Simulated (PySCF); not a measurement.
## A ladder of Hamiltonians for Pa⁸⁵⁺ (protactinium, charge +85)

Occupied: 1s1/2, 2s1/2, 2p1/2. Hartree-Fock calculated with PySCF 2.14 in an uncontracted even-tempered set (18 s from 27 bohr⁻², ratio 2.3; 16 p from 33 bohr⁻², ratio 2.3), Gaussian nucleus throughout. NR is non-relativistic, sf-X2C the spin-free one-electron X2C Hamiltonian, X2C adds the bare one-electron spin-orbit term, X2C-SNSO screens it by Boettger's factors, DC is four-component Dirac-Coulomb, and the Gaunt term is added at first order (total energies over the DC spinors, levels after relaxing the spinors in that mean field). QED terms are absent. Levels marked empty are virtual spinors of this ion.

| Hamiltonian | E (hartree) | E − E(DC) (hartree) | CPU seconds |
| --- | --- | --- | --- |
| X2C | -13977.8465 | 4.3186 | 0.31 |
| X2C-SNSO | -13971.6160 | 10.5491 | 0.31 |
| DC | -13982.1651 | 0.0000 | 19 |
| DC+Gaunt | -13960.9775 | 21.1876 | 54 |

| level (eV) | X2C | X2C-SNSO | DC | DC+Gaunt |
| --- | --- | --- | --- | --- |
| 1s1/2 | -123998.4 | -124003.7 | -124146.4 | -123726.2 |
| 2s1/2 | -30690.1 | -30691.7 | -30714.5 | -30667.4 |
| 2p1/2 | -30374.9 | -30291.2 | -30320.9 | -30225.1 |
| 2p3/2 (empty) | -25972.0 | -25993.5 | -25998.8 | -25958.2 |
| 3s1/2 (empty) | -12765.6 | -12765.9 | -12771.9 | -12758.8 |

Weight of the small component: 1s1/2 0.124, 2s1/2 0.0307, 2p1/2 0.0307, 2p3/2 0.0263, 3s1/2 0.0126.

Koopmans' value for the highest occupied level at DC+Gaunt: 30225.1 eV, against an ionisation energy of 30230 ± 220 eV (theoretical estimate listed by NIST; NIST Atomic Spectra Database, ionization energies); the former lacks relaxation, correlation, QED and recoil.

The whole ladder took 80 s of wall time on 1 thread of Intel(R) Xeon(R) Platinum 8375C CPU @ 2.90GHz (shared host), launched as `OMP_NUM_THREADS=1 python relrun2.py TASK.json OUT` (a driver that calls PySCF for each Hamiltonian).

Dirac-Coulomb iterations, started from the X2C spinors:

```
with_ssss True, with_gaunt False, with_breit False
light speed = 137.03599967994
init E= -13776.240954386
cycle= 1 E= -13982.162625115  delta_E= -206  |g|= 5.93  |ddm|= 0.163
cycle= 2 E= -13982.1651095494  delta_E= -0.00248  |g|= 0.026  |ddm|= 0.0024
cycle= 3 E= -13982.1651097058  delta_E= -1.56e-07  |g|= 0.000227  |ddm|= 3.91e-05
cycle= 4 E= -13982.1651097059  delta_E= -4.18e-11  |g|= 2.8e-06  |ddm|= 4.22e-07
```
